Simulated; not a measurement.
Reaction (formal exchange of groups at a B–C bond): `C=CB(C)BCl` + `C=C(F)Cl` → `CB(F)BCl` + `C=CC(=C)Cl`

Calculated with an electronic-structure code (gas phase, PBE0-D4/def2-TZVP geometries, no zero-point term in ΔE). CCSD(T)/CBS adds triple-zeta CCSD(T) − MP2 to the extrapolated MP2 energy (def2 sets, frozen cores). DFT in def2-TZVPP. B3LYP here is the variant with VWN-RPA as its local correlation; programs differ in this. Each species was taken in one conformer, which may not be the lowest.

| level | ΔE (kJ/mol) | difference from CCSD(T)/CBS |
| --- | --- | --- |
| PBE-D4 | -180.1 | 15.1 |
| r2SCAN-D4 | -186.1 | 9.1 |
| PBE0-D4 | -184.6 | 10.6 |
| B3LYP-D4 | -188.9 | 6.3 |
| ωB97X-V | -184.3 | 10.9 |
| ωB97M-V | -185.6 | 9.6 |
| B2PLYP | -193.7 | 1.5 |
| PBE | -180.1 | 15.1 |
| r2SCAN | -186.4 | 8.8 |
| PBE0 | -184.8 | 10.4 |
| B3LYP | -188.8 | 6.4 |
| HF/def2-TZVPP | -196.2 | -1.0 |
| MP2/def2-TZVPP | -200.8 | -5.6 |
| SCS-MP2/def2-TZVPP | -197.6 | -2.4 |
| CCSD/def2-TZVPP | -193.3 | 1.9 |
| CCSD(T)/def2-TZVPP | -193.2 | 2.0 |
| HF/def2-QZVPP | -196.2 | -1.0 |
| MP2/def2-QZVPP | -202.0 | -6.8 |
| SCS-MP2/def2-QZVPP | -198.9 | -3.7 |
| HF/CBS(def2) | -196.2 | -1.0 |
| MP2/CBS(def2) | -202.9 | -7.7 |
| CCSD/CBS(def2) | -195.4 | -0.2 |
| CCSD(T)/CBS | -195.2 | 0 |

Largest T1 diagnostic among the species: 0.013.

From PBE to PBE0 (25 % exact exchange), in def2-TZVPP and without D4, ΔE moves by −4.7 kJ/mol.

CCSD(T)/CBS has its own doubt, a few kJ/mol and more with outer-core shells, so smaller differences from it don't rank the levels.

Wall times of runs on species here (6 to 13 atoms): PBE-D4/def2-TZVPP single point (4 runs), 2.1 to 3.9 s each; B3LYP-D4/def2-TZVPP single point (4 runs), 3.7 to 7.5 s each; MP2/def2-QZVPP single point (4 runs), 20 to 46 s each; CCSD(T)/def2-TZVPP single point (4 runs), 21 s to 14 min each. They ran on 2 to 4 threads of Arm Neoverse V1 or Arm Neoverse V2 (where recorded). Some hosts were shared, so the times are rough. The program was a development build.
